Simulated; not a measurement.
Fm, 100 electrons, occupied as [Rn] 5f12 7s2 (the NIST ground configuration). Calculated with a radial shooting solver on a logarithmic mesh with Libxc functionals: Dirac Kohn-Sham, BLYP, spin-unpolarised, spherical densities, finite nucleus; open shells are shared between the two j in proportion to 2j + 1; Fermi nuclear charge, rms radius 5.89 fm (estimated from 0.836 A^(1/3) + 0.57 fm).

Normalised radial functions P(r) = r R(r) (large component), r in bohr:

| r | 5d5/2 | 6p1/2 | 5f7/2 |
|---|---|---|---|
| 0.002663 | 0.0004 | 0.0426 | 0.0000 |
| 0.004409 | 0.0015 | 0.0682 | 0.0000 |
| 0.007239 | 0.0059 | 0.1074 | 0.0001 |
| 0.01198 | 0.0221 | 0.1592 | 0.0004 |
| 0.01984 | 0.0741 | 0.1939 | 0.0023 |
| 0.03284 | 0.2103 | 0.1300 | 0.0123 |
| 0.05392 | 0.4418 | -0.0967 | 0.0545 |
| 0.08926 | 0.5268 | -0.2633 | 0.1904 |
| 0.1478 | -0.0732 | 0.1022 | 0.4379 |
| 0.2426 | -0.7715 | 0.3235 | 0.4889 |
| 0.4016 | 0.1873 | -0.4238 | -0.1274 |
| 0.6648 | 1.3462 | -0.0872 | -0.9090 |
| 1.101 | 0.7174 | 0.9563 | -0.8958 |
| 1.807 | 0.1023 | 0.6778 | -0.4618 |
| 2.992 | 0.0028 | 0.1376 | -0.1570 |
| 4.952 | 0.0000 | 0.0067 | -0.0369 |
| 8.132 | 0.0000 | 0.0000 | -0.0050 |
| 13.46 | 0.0000 | 0.0000 | -0.0002 |

5d5/2: eigenvalue -129.87 eV, 2 radial nodes at r = 0.142, 0.379 bohr, <r> = 0.756 bohr, 90 % of the charge inside 1.10 bohr. 6p1/2: eigenvalue -36.128 eV, 4 radial nodes at r = 0.0451, 0.135, 0.311, 0.689 bohr, <r> = 1.40 bohr, 90 % of the charge inside 2.03 bohr. 5f7/2: eigenvalue -3.768 eV, 1 radial node at r = 0.373 bohr, <r> = 1.16 bohr, 90 % of the charge inside 1.89 bohr.

Cost: the calculation behind this needed 0.3 s on one thread (processor not recorded).
